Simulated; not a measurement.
trans-[FeBr2(acac)2]- (C10H14Br2FeO4⁻). The state is a sextet with charge -1. Geometry PBE-D4/def2-SVP, basis def2-TZVP.

Cartesian coordinates in Å:
```
Br -0.4400 2.2612 0.9420
Br 0.4779 -2.3286 -0.9457
C -2.6961 -0.9480 0.9148
C -4.1755 -1.1099 0.6030
C -2.2109 -1.3681 2.1785
C -0.8589 -1.2706 2.5916
C -0.4753 -1.7624 3.9782
C 2.7072 0.9392 -0.9265
C 4.1816 1.1381 -0.6130
C 2.2056 1.3810 -2.1760
C 0.8560 1.2529 -2.5891
C 0.4536 1.7690 -3.9617
Fe 0.0165 -0.0350 -0.0054
O -2.0031 -0.4334 -0.0144
O 0.0972 -0.8007 1.9026
O 2.0324 0.3771 -0.0110
O -0.0834 0.7363 -1.9116
H -4.7495 -1.5670 1.4318
H -4.6033 -0.1145 0.3634
H -4.2851 -1.7323 -0.3089
H -2.9327 -1.7997 2.8865
H -1.3335 -2.1602 4.5532
H -0.0100 -0.9268 4.5406
H 0.2990 -2.5509 3.8788
H 4.7428 1.6168 -1.4384
H 4.2739 1.7580 0.3026
H 4.6363 0.1535 -0.3794
H 2.9125 1.8514 -2.8743
H 1.2972 2.2080 -4.5282
H -0.3439 2.5306 -3.8386
H 0.0116 0.9353 -4.5454
```

```csv
run,HOMO (eV),LUMO (eV)
A,-1.43,-0.73
B,-2.01,-0.56
C,-1.39,-0.63
D,-3.02,0.46
```

Single mean-field runs in def2-TZVP are fitted with def2-universal-jkfit.

HOMO and LUMO are taken over both spins.

**Question.** The runs used PBE, PBE0, r2SCAN, revPBE. Estimate which is which.

**Answer.** A PBE (0 % exact exchange); B r2SCAN (0 % exact exchange); C revPBE (0 % exact exchange); D PBE0 (25 % exact exchange). Exact exchange lowers occupied and raises empty levels; among semilocal functionals meta-GGAs tend to open the gap a little, and such runs are hard to tell apart. The gap grows from 0.71 eV (PBE) to 3.48 eV (PBE0).

Cost: 4 timed runs behind this (inputs of 31 atoms) took 6.5 to 9.5 s of wall time each, on one NVIDIA H100 GPU, with 2 threads of AMD EPYC 7R13. For example: PBE-D4/def2-TZVP single point, 7 s. Launch command: `dft run in.yaml --threads 2 --pin off --events-out ev --progress --plain --max-ram 22528MiB --backend cuda --devices 0, --max-vram 18GiB`. The hosts and some GPUs were shared, so the times are rough. The program was a development build.
